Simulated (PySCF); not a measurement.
Removing the step error of a finite difference

System: H$_{3}$ClF$_{2}$Si$_{2}$, singlet, at a GFN2-xTB geometry. Level: CAMB3LYP/6-31G, polarisability (PySCF). Sums are taken with unrounded values, so a last digit can differ.

Second differences of the energy in a field along z gave a polarisability along z of 48.560 bohr³ at step 0.005 and 48.604 bohr³ at step 0.02 (atomic units).

Q: Extrapolate to zero step.

A: The leading error of a symmetric difference goes as h², so A(h) = A0 + c h². Then c = (48.604 - (48.560))/(0.02² - 0.005²) = 118 (atomic units) and A0 = 48.560 - c × 0.005² = 48.557 bohr³. The analytic value from the same program and level is 48.557 bohr³: the smaller step missed it by 0.003, the extrapolation by 0.000.
